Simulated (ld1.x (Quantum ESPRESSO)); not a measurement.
**Logarithmic derivatives: einsteinium, ultrasoft**

- Element: einsteinium (Es)
- Generator: ld1.x (Quantum ESPRESSO) 7.5
- Type: ultrasoft
- Functional: LDA (PZ)
- Relativity: scalar-relativistic
- Frozen core: [Rn]
- Valence charge: 13
- Reference configuration: 5f11 6d0 7s0 7p0 (charge +2)
- Partial waves: 7s (bound, empty): rcut 2.05, rcutus 2.70 bohr; 7s channel at 1.6 Ry: rcut 2.05, rcutus 2.70 bohr; 7p (bound, empty): rcut 2.85, rcutus 4.00 bohr; 7p channel at 0.1 Ry: rcut 2.85, rcutus 4.00 bohr; 6d (bound, empty): rcut 2.55, rcutus 3.05 bohr; 6d channel at 2.1 Ry: rcut 2.55, rcutus 3.05 bohr; 5f (bound): rcut 1.30, rcutus 1.50 bohr; 5f channel at 1.55 Ry: rcut 1.30, rcutus 1.50 bohr
- Local potential: all-electron potential smoothed inside 2.55 bohr (lloc = -1)
- Core correction: a·sin(br)/r model core, default radius (core density twice the valence density)
- Augmentation charge: built from norm-conserving waves at rcut, not smoothed further

The phase is arctan(r·u′/u) with u = r·R(r), unwrapped; energies in Ry, scanned from -3 to 5 Ry. A pole is an energy at which the radial function vanishes at the test radius. The pseudo phase is shifted by a multiple of π to meet the all-electron one at the reference energy, and phase errors are pseudo minus all-electron; the curves can meet again beyond the range given. Levels narrower than the energy grid can be missing from the lists of poles. n/a: not evaluated, since a narrow level or a reset projector energy made the automatic matching unsafe.

| channel | radius (bohr) | reference energy (Ry) | poles, all-electron | poles, pseudo | unbroken range about the reference energy with phases within 0.05 rad | phase error 1 Ry above the reference energy (rad) |
| --- | --- | --- | --- | --- | --- | --- |
| s | 4.37 | -1.15 | -0.86, 2.16 | -0.86, 2.18 | below 0.3 | -0.007 |
| p | 4.37 | -0.72 | 0.01, 3.37 | 0.01, 3.12 | n/a | n/a |
| d | 4.37 | -0.98 | -0.85, 1.42 | -0.85, 1.84, 3.57 | below -0.2 | +0.184 |
| f | 4.37 | -1.42 | -1.40, 0.75, 3.55 | -1.40, 0.89, 4.32 | below -0.3 | +0.016 |

A Bessel basis up to 400 Ry misses an occupied level by 0.39 Ry, so cutoffs and ghosts were not judged. Its overlap operator is not positive definite in a basis up to 400 Ry (lowest eigenvalue s -0.16), so the file is unfit for use: the generalised eigenproblem breaks down once the basis is large enough, and its test numbers describe a broken file.

Phases in the d channel:

```tsv
E (Ry)	all-electron	pseudo
-3.00	1.417	1.417
-2.76	1.408	1.408
-2.52	1.397	1.397
-2.28	1.382	1.383
-2.04	1.363	1.364
-1.80	1.336	1.337
-1.56	1.291	1.292
-1.32	1.187	1.189
-1.08	0.302	0.309
-0.84	-1.590	-1.588
-0.60	-1.765	-1.758
-0.36	-1.897	-1.877
-0.12	-2.133	-2.061
0.12	-2.905	-2.548
0.36	-4.079	-3.713
0.60	-4.438	-4.293
0.84	-4.573	-4.488
1.08	-4.646	-4.582
1.32	-4.695	-4.638
1.56	-4.735	-4.677
1.80	-4.771	-4.708
2.04	-4.810	-4.734
2.28	-4.860	-4.759
2.52	-4.937	-4.785
2.76	-5.095	-4.815
3.00	-5.640	-4.857
3.24	-7.066	-4.952
3.48	-7.521	-7.547
3.72	-7.660	-7.985
3.96	-7.728	-8.120
4.20	-7.769	-8.364
4.44	-7.798	-9.175
4.68	-7.820	-10.302
4.92	-7.839	-10.640
```

The run behind this took 2.1 s of wall time on one thread (processor not recorded).
